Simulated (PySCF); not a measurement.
PySCF input for CH8N2OSi, SMILES CN[Si@@H](N)O, CAM-B3LYP/def2-TZVP. Coordinates come from a B3LYP-D3(BJ)/def2-SVP optimisation. The structure was generated by enumeration; whether it is a known compound was not checked. The values are those of a single conformer.

```python
import numpy as np
from pyscf import gto, scf, dft, lo
from pyscf.data import radii
from pyscf.prop.polarizability import rks as pol

mol = gto.M(
    atom='''
    C     2.04995675   -0.57576658    1.11123308
    N     1.17373833    0.18809246    0.24773643
    Si   -0.52482940   -0.01203423    0.05190303
    N    -1.13846307    1.51821625   -0.42146667
    O    -1.08553013   -1.01052507   -1.17214638
    H     1.45281066   -1.10210211    1.87328484
    H     2.76386610    0.06998658    1.65476212
    H     2.64238675   -1.34404678    0.57599770
    H     1.65697699    0.74037622   -0.45532045
    H    -0.96506823   -0.62703119    1.34366647
    H    -2.01868154    1.59738290   -0.91799952
    H    -0.88191110    2.37026389    0.06240106
    H    -1.16519426   -1.94171108   -0.93755020
    ''',
    basis='def2-TZVP',
    charge=0,
    spin=0,
    max_memory=1600,
    verbose=4,
)
mf = dft.RKS(mol, xc='cam-b3lyp').density_fit(auxbasis='def2-universal-jkfit')
mf.grids.level = 3
mf.conv_tol = 1e-10
mf.max_cycle = 100
mf.kernel()
mf.analyze()

# [left out here: the lines that compute and print the populations, bond orders and multipoles]
```

Log of the run:

```
PySCF version 2.14.0

[INPUT] verbose = 4
[INPUT] num. atoms = 13
[INPUT] num. electrons = 50
[INPUT] charge = 0
[INPUT] spin (= nelec alpha-beta = 2S) = 0
[INPUT] symmetry False subgroup None
[INPUT] Mole.unit = angstrom
[INPUT] Symbol           X                Y                Z      unit          X                Y                Z       unit  Magmom
[INPUT]  1 C      2.049956750000  -0.575766580000   1.111233080000 AA    3.873856824703  -1.088041147877   2.099926181757 Bohr   0.0
[INPUT]  2 N      1.173738330000   0.188092460000   0.247736430000 AA    2.218043985604   0.355443235496   0.468154003777 Bohr   0.0
[INPUT]  3 Si    -0.524829400000  -0.012034230000   0.051903030000 AA   -0.991783828120  -0.022741398820   0.098082511735 Bohr   0.0
[INPUT]  4 N     -1.138463070000   1.518216250000  -0.421466670000 AA   -2.151383405232   2.869012910364  -0.796456576932 Bohr   0.0
[INPUT]  5 O     -1.085530130000  -1.010525070000  -1.172146380000 AA   -2.051354645664  -1.909615624307  -2.215035636100 Bohr   0.0
[INPUT]  6 H      1.452810660000  -1.102102110000   1.873284840000 AA    2.745414258249  -2.082671149205   3.539995300900 Bohr   0.0
[INPUT]  7 H      2.763866100000   0.069986580000   1.654762120000 AA    5.222949973970   0.132255468595   3.127047208105 Bohr   0.0
[INPUT]  8 H      2.642386750000  -1.344046780000   0.575997700000 AA    4.993387272680  -2.539880312804   1.088477901379 Bohr   0.0
[INPUT]  9 H      1.656976990000   0.740376220000  -0.455320450000 AA    3.131232705806   1.399108284941  -0.860430949414 Bohr   0.0
[INPUT] 10 H     -0.965068230000  -0.627031190000   1.343666470000 AA   -1.823714646219  -1.184917220660   2.539161631061 Bohr   0.0
[INPUT] 11 H     -2.018681540000   1.597382900000  -0.917999520000 AA   -3.814755243315   3.018616197063  -1.734767675282 Bohr   0.0
[INPUT] 12 H     -0.881911100000   2.370263890000   0.062401060000 AA   -1.666570445214   4.479149595046   0.117920913283 Bohr   0.0
[INPUT] 13 H     -1.165194260000  -1.941711080000  -0.937550200000 AA   -2.201898033315  -3.669302154233  -1.771713106031 Bohr   0.0

nuclear repulsion = 251.715607985416
number of shells = 89
number of NR pGTOs = 311
number of NR cGTOs = 209
basis = def2-TZVP
ecp = {}


[settings echo left out]
init E= -517.552855025055
  HOMO = -0.290237420718769  LUMO = 0.00489038511799967  gap/eV = 8.03084
cycle= 1 E= -517.135664944613  delta_E= 0.417  |g|= 0.852  |ddm|=  2.5
  HOMO = -0.207684447931631  LUMO = 0.0816612753249719  gap/eV = 7.87350
cycle= 2 E= -517.061679646211  delta_E= 0.074  |g|= 1.09  |ddm|= 1.17
  HOMO = -0.29468912995399  LUMO = 0.0653055328350048  gap/eV = 9.79595
cycle= 3 E= -517.269852607855  delta_E= -0.208  |g|= 0.076  |ddm|= 0.727
  HOMO = -0.305524671503675  LUMO = 0.0673865987471115  gap/eV = 10.14743
cycle= 4 E= -517.270528214449  delta_E= -0.000676  |g|= 0.0477  |ddm|= 0.0636
  HOMO = -0.299697753689835  LUMO = 0.067979243360455  gap/eV = 10.00500
cycle= 5 E= -517.270953023634  delta_E= -0.000425  |g|= 0.00664  |ddm|= 0.0297
  HOMO = -0.300290605341823  LUMO = 0.0678325007882349  gap/eV = 10.01714
cycle= 6 E= -517.270961865741  delta_E= -8.84e-06  |g|= 0.00156  |ddm|= 0.00555
  HOMO = -0.300242344633338  LUMO = 0.0677929150999414  gap/eV = 10.01475
cycle= 7 E= -517.270962374413  delta_E= -5.09e-07  |g|= 0.000697  |ddm|= 0.00169
  HOMO = -0.300279356459037  LUMO = 0.0677989549365625  gap/eV = 10.01592
cycle= 8 E= -517.270962471759  delta_E= -9.73e-08  |g|= 0.000146  |ddm|= 0.000522
  HOMO = -0.300253191095869  LUMO = 0.0678030644150794  gap/eV = 10.01532
cycle= 9 E= -517.27096247633  delta_E= -4.57e-09  |g|= 5.5e-05  |ddm|= 0.000165
  HOMO = -0.300260738570296  LUMO = 0.0678028366739335  gap/eV = 10.01552
cycle= 10 E= -517.270962477139  delta_E= -8.09e-10  |g|= 1.3e-05  |ddm|= 7.2e-05
  HOMO = -0.300260797196916  LUMO = 0.0678025866974963  gap/eV = 10.01551
cycle= 11 E= -517.27096247719  delta_E= -5.12e-11  |g|= 5.46e-06  |ddm|= 2.18e-05
  HOMO = -0.30026084991453  LUMO = 0.0678026126090735  gap/eV = 10.01552
Extra cycle  E= -517.270962477194  delta_E= -3.64e-12  |g|= 5.01e-06  |ddm|= 8.76e-06
converged SCF energy = -517.270962477194
**** SCF Summaries ****
Total Energy =                        -517.270962477194075
Nuclear Repulsion Energy =             251.715607985416312
One-electron Energy =                -1211.563056063038630
Two-electron Energy =                  442.576485600428271
Two-electron Coulomb Energy =          494.398845927005766
DFT Exchange-Correlation Energy =      -51.822360326577510
HOMO-LUMO gap [eV] =                    10.015516958587581
**** MO energy ****
MO #1   energy= -66.1959587719569  occ= 2
MO #2   energy= -19.1845517423768  occ= 2
MO #3   energy= -14.360352233889   occ= 2
MO #4   energy= -14.3563924455891  occ= 2
MO #5   energy= -10.2673197887563  occ= 2
MO #6   energy= -5.35216635167691  occ= 2
MO #7   energy= -3.71176355647618  occ= 2
MO #8   energy= -3.71080202194581  occ= 2
MO #9   energy= -3.71039187457538  occ= 2
[...]
pop of  1 N 4py           0.00041
pop of  1 N 4pz           0.00044
pop of  1 N 3dxy          0.00093
pop of  1 N 3dyz          0.00192
pop of  1 N 3dz^2         0.00070
pop of  1 N 3dxz          0.00071
pop of  1 N 3dx2-y2       0.00148
pop of  1 N 4dxy          0.00032
pop of  1 N 4dyz          0.00018
pop of  1 N 4dz^2         0.00018
pop of  1 N 4dxz          0.00025
pop of  1 N 4dx2-y2       0.00030
pop of  1 N 4f-3          0.00019
pop of  1 N 4f-2          0.00053
pop of  1 N 4f-1          0.00029
pop of  1 N 4f+0          0.00013
pop of  1 N 4f+1          0.00029
pop of  1 N 4f+2          0.00024
pop of  1 N 4f+3          0.00041
pop of  2 Si 1s           1.99999
pop of  2 Si 2s           1.99964
pop of  2 Si 3s           0.87346
pop of  2 Si 4s           0.00438
pop of  2 Si 5s           0.00040
pop of  2 Si 2px          1.99985
pop of  2 Si 2py          1.99985
pop of  2 Si 2pz          1.99985
pop of  2 Si 3px          0.58878
pop of  2 Si 3py          0.57693
pop of  2 Si 3pz          0.67717
pop of  2 Si 4px          0.00890
pop of  2 Si 4py          0.00699
pop of  2 Si 4pz          0.01221
pop of  2 Si 5px          0.00187
pop of  2 Si 5py          0.00201
pop of  2 Si 5pz          0.00142
pop of  2 Si 6px          0.00022
pop of  2 Si 6py          0.00021
pop of  2 Si 6pz          0.00015
pop of  2 Si 3dxy         0.01776
pop of  2 Si 3dyz         0.01648
pop of  2 Si 3dz^2        0.01188
pop of  2 Si 3dxz         0.01147
pop of  2 Si 3dx2-y2      0.01244
pop of  2 Si 4dxy         0.00196
pop of  2 Si 4dyz         0.00315
pop of  2 Si 4dz^2        0.00233
pop of  2 Si 4dxz         0.00215
pop of  2 Si 4dx2-y2      0.00250
pop of  2 Si 4f-3         0.00107
pop of  2 Si 4f-2         0.00100
pop of  2 Si 4f-1         0.00111
pop of  2 Si 4f+0         0.00047
pop of  2 Si 4f+1         0.00049
pop of  2 Si 4f+2         0.00092
pop of  2 Si 4f+3         0.00076
pop of  3 N 1s            1.99992
pop of  3 N 2s            1.31448
pop of  3 N 3s            0.00200
pop of  3 N 4s            0.00191
pop of  3 N 5s            0.00014
pop of  3 N 2px           1.45474
pop of  3 N 2py           1.33717
pop of  3 N 2pz           1.59693
pop of  3 N 3px           0.01103
pop of  3 N 3py           0.00200
pop of  3 N 3pz           0.01908
pop of  3 N 4px           0.00075
pop of  3 N 4py           0.00107
pop of  3 N 4pz           0.00101
pop of  3 N 3dxy          0.00052
pop of  3 N 3dyz          0.00162
pop of  3 N 3dz^2         0.00096
pop of  3 N 3dxz          0.00183
pop of  3 N 3dx2-y2       0.00169
pop of  3 N 4dxy          0.00018
pop of  3 N 4dyz          0.00021
pop of  3 N 4dz^2         0.00018
pop of  3 N 4dxz          0.00023
pop of  3 N 4dx2-y2       0.00023
pop of  3 N 4f-3          0.00014
pop of  3 N 4f-2          0.00021
pop of  3 N 4f-1          0.00013
pop of  3 N 4f+0          0.00032
pop of  3 N 4f+1          0.00023
pop of  3 N 4f+2          0.00077
pop of  3 N 4f+3          0.00048
pop of  4 O 1s            1.99995
pop of  4 O 2s            1.64292
pop of  4 O 3s            0.00403
pop of  4 O 4s            0.00126
pop of  4 O 5s            0.00015
pop of  4 O 2px           1.86329
pop of  4 O 2py           1.43322
pop of  4 O 2pz           1.79899
pop of  4 O 3px           0.00662
pop of  4 O 3py           0.00359
pop of  4 O 3pz           0.00507
pop of  4 O 4px           0.00046
pop of  4 O 4py           0.00066
pop of  4 O 4pz           0.00121
pop of  4 O 3dxy          0.00043
pop of  4 O 3dyz          0.00376
pop of  4 O 3dz^2         0.00290
pop of  4 O 3dxz          0.00283
pop of  4 O 3dx2-y2       0.00220
pop of  4 O 4dxy          0.00008
pop of  4 O 4dyz          0.00040
pop of  4 O 4dz^2         0.00032
pop of  4 O 4dxz          0.00036
pop of  4 O 4dx2-y2       0.00016
pop of  4 O 4f-3          0.00036
pop of  4 O 4f-2          0.00010
pop of  4 O 4f-1          0.00018
pop of  4 O 4f+0          0.00005
pop of  4 O 4f+1          0.00006
pop of  4 O 4f+2          0.00021
pop of  4 O 4f+3          0.00018
pop of  5 H 1s            0.88183
pop of  5 H 2s            0.00355
pop of  5 H 3s            0.00228
pop of  5 H 2px           0.00021
pop of  5 H 2py           0.00024
pop of  5 H 2pz           0.00048
pop of  6 H 1s            0.88987
pop of  6 H 2s            0.00354
pop of  6 H 3s            0.00233
pop of  6 H 2px           0.00034
pop of  6 H 2py           0.00040
pop of  6 H 2pz           0.00024
pop of  7 H 1s            0.89844
pop of  7 H 2s            0.00342
pop of  7 H 3s            0.00234
pop of  7 H 2px           0.00026
pop of  7 H 2py           0.00040
pop of  7 H 2pz           0.00040
pop of  8 H 1s            0.76242
pop of  8 H 2s            0.00484
pop of  8 H 3s            0.00364
pop of  8 H 2px           0.00022
pop of  8 H 2py           0.00119
pop of  8 H 2pz           0.00097
pop of  9 H 1s            1.16797
pop of  9 H 2s            0.00238
pop of  9 H 3s            0.00222
pop of  9 H 2px           0.00063
pop of  9 H 2py           0.00096
pop of  9 H 2pz           0.00387
pop of  10 H 1s           0.74850
pop of  10 H 2s           0.00490
pop of  10 H 3s           0.00376
pop of  10 H 2px          0.00092
pop of  10 H 2py          0.00013
pop of  10 H 2pz          0.00118
pop of  11 H 1s           0.75179
pop of  11 H 2s           0.00476
pop of  11 H 3s           0.00371
pop of  11 H 2px          0.00061
pop of  11 H 2py          0.00053
pop of  11 H 2pz          0.00114
pop of  12 H 1s           0.63883
pop of  12 H 2s           0.00648
pop of  12 H 3s           0.00563
pop of  12 H 2px          0.00172
pop of  12 H 2py          0.00071
pop of  12 H 2pz          0.00139
 [note: PySCF takes these on meta-Lowdin orbitals]
 ** Mulliken atomic charges  **
charge of    0C =     -0.21087
charge of    1N =     -0.60019
charge of    2Si =      1.15778
charge of    3N =     -0.75215
charge of    4O =     -0.77598
charge of    5H =      0.11140
charge of    6H =      0.10327
charge of    7H =      0.09475
charge of    8H =      0.22672
charge of    9H =     -0.17804
charge of   10H =      0.24061
charge of   11H =      0.23745
charge of   12H =      0.34523
Dipole moment(X, Y, Z, Debye):  0.49741,  0.05745,  0.83327
Mulliken charges [-0.2546 -0.4247  0.612  -0.6215 -0.5339  0.1178  0.117   0.1135  0.2081
 -0.1054  0.2334  0.2281  0.3102] spin [0. 0. 0. 0. 0. 0. 0. 0. 0. 0. 0. 0. 0.]
lowdin charges [-0.365  -0.1109 -0.06   -0.2468 -0.1436  0.1161  0.1077  0.1038  0.1703
 -0.0567  0.1586  0.1555  0.1711] spin [0. 0. 0. 0. 0. 0. 0. 0. 0. 0. 0. 0. 0.]
meta_lowdin charges [-0.2109 -0.6002  1.1578 -0.7521 -0.776   0.1114  0.1033  0.0947  0.2267
 -0.178   0.2406  0.2375  0.3452] spin [0. 0. 0. 0. 0. 0. 0. 0. 0. 0. 0. 0. 0.]
IAO charges [-0.2795 -0.7038  1.3409 -0.8755 -0.8198  0.1393  0.13    0.1202  0.2589
 -0.216   0.2731  0.27    0.3622] spin [0. 0. 0. 0. 0. 0. 0. 0. 0. 0. 0. 0. 0.]
bond order C1-N2: Mayer 0.954, Wiberg (Lowdin) 1.426
bond order C1-Si3: Mayer 0.020, Wiberg (Lowdin) 0.183
bond order N2-Si3: Mayer 1.156, Wiberg (Lowdin) 1.420
bond order Si3-N4: Mayer 1.138, Wiberg (Lowdin) 1.522
bond order Si3-O5: Mayer 1.160, Wiberg (Lowdin) 1.622
bond order C1-H6: Mayer 0.974, Wiberg (Lowdin) 0.917
bond order C1-H7: Mayer 0.976, Wiberg (Lowdin) 0.931
bond order C1-H8: Mayer 0.972, Wiberg (Lowdin) 0.933
bond order N2-H9: Mayer 0.919, Wiberg (Lowdin) 0.890
bond order Si3-H10: Mayer 0.935, Wiberg (Lowdin) 0.892
bond order N4-H11: Mayer 0.922, Wiberg (Lowdin) 0.955
bond order N4-H12: Mayer 0.924, Wiberg (Lowdin) 0.959
bond order Si3-H13: Mayer 0.027, Wiberg (Lowdin) 0.108
bond order O5-H13: Mayer 0.891, Wiberg (Lowdin) 1.028
dipole / D [0.4974 0.0575 0.8333] traceless quadrupole (Buckingham) / D A [[ 1.6095 -0.8436 -0.1932]
 [-0.8436  6.9247 -0.6763]
 [-0.1932 -0.6763 -8.5342]]
ESP charges [-0.2736 -0.4615  0.7307 -1.0258 -0.6496  0.1192  0.0996  0.0948  0.3152
 -0.1411  0.42    0.3722  0.3998]
Isotropic polarizability 55.275445072
Polarizability anisotropy 7.00310228534
 [note: both in bohr^3. This anisotropy is formed from the diagonal elements only, so it depends on the axes; the off-diagonal elements (xy -2.29, xz 5.23, yz -2.29) make the rotation-invariant anisotropy considerably larger]
```

The run converged.
